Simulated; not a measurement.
Values are calculated unless marked as measured or tabulated.
Yb II, 69 electrons, occupied as [Xe] 4f14 6s1. Level of theory: Dirac Kohn-Sham, LDA (Slater exchange, Perdew-Zunger correlation), spin-unpolarised, spherical densities, finite nucleus; Fermi nuclear charge, rms radius 5.3108 fm (a radial shooting solver on a logarithmic mesh with Libxc functionals).

Normalised radial functions P(r) = r R(r) (large component), r in bohr:

r	5s1/2	4f7/2	5d5/2
0.0009755	0.0518	0.0000	0.0000
0.001136	0.0582	0.0000	0.0000
0.001333	0.0658	0.0000	0.0000
0.001551	0.0737	0.0000	0.0000
0.001806	0.0823	0.0000	0.0000
0.002103	0.0915	0.0000	0.0000
0.002448	0.1014	0.0000	0.0000
0.00285	0.1117	0.0000	0.0000
0.003344	0.1230	0.0000	0.0001
0.003893	0.1338	0.0000	0.0001
0.004532	0.1442	0.0000	0.0001
0.005276	0.1538	0.0000	0.0002
0.006142	0.1619	0.0000	0.0003
0.00715	0.1677	0.0000	0.0004
0.008391	0.1702	0.0000	0.0007
0.009769	0.1679	0.0000	0.0011
0.01137	0.1597	0.0001	0.0016
0.01324	0.1442	0.0001	0.0024
0.01541	0.1200	0.0002	0.0036
0.01794	0.0862	0.0004	0.0053
0.02089	0.0425	0.0007	0.0078
0.02451	-0.0136	0.0013	0.0115
0.02854	-0.0741	0.0023	0.0164
0.03322	-0.1374	0.0039	0.0232
0.03867	-0.1968	0.0065	0.0323
0.04502	-0.2435	0.0107	0.0440
0.05241	-0.2670	0.0176	0.0586
0.06151	-0.2553	0.0290	0.0769
0.07161	-0.2012	0.0458	0.0966
0.08336	-0.1035	0.0709	0.1167
0.09705	0.0294	0.1074	0.1346
0.113	0.1771	0.1588	0.1465
0.1315	0.3072	0.2283	0.1478
0.1543	0.3827	0.3241	0.1323
0.1797	0.3604	0.4370	0.0979
0.2092	0.2307	0.5688	0.0437
0.2435	0.0102	0.7123	-0.0264
0.2835	-0.2491	0.8559	-0.1029
0.33	-0.4686	0.9843	-0.1720
0.3873	-0.5685	1.0853	-0.2194
0.4509	-0.4854	1.1352	-0.2263
0.5249	-0.2314	1.1345	-0.1891
0.6111	0.1364	1.0860	-0.1097
0.7114	0.5274	0.9987	0.0024
0.8281	0.8488	0.8850	0.1329
0.9641	1.0353	0.7579	0.2659
1.131	1.0625	0.6221	0.3929
1.317	0.9510	0.5005	0.4903
1.533	0.7571	0.3920	0.5589
1.785	0.5384	0.2992	0.5968
2.078	0.3411	0.2226	0.6046
2.419	0.1912	0.1613	0.5850
2.839	0.0900	0.1114	0.5393
3.305	0.0377	0.0757	0.4768
3.848	0.0133	0.0493	0.4005
4.479	0.0039	0.0304	0.3163
5.214	0.0009	0.0174	0.2317
6.07	0.0002	0.0091	0.1551
7.124	0.0000	0.0041	0.0907
8.293	0.0000	0.0017	0.0480
9.655	0.0000	0.0006	0.0221
11.24	0.0000	0.0002	0.0087

5s1/2: eigenvalue -61.855 eV, 4 radial nodes at r = 0.0236, 0.0941, 0.245, 0.579 bohr, <r> = 1.21 bohr, 90 % of the charge inside 1.75 bohr. 4f7/2: eigenvalue -9.470 eV, 0 radial nodes, <r> = 0.797 bohr, 90 % of the charge inside 1.41 bohr. 5d5/2 (empty): eigenvalue -6.639 eV, 2 radial nodes at r = 0.231, 0.709 bohr, <r> = 2.82 bohr, 90 % of the charge inside 4.58 bohr.

Run time: the calculation behind this took 0.26 s on one thread (processor not recorded).
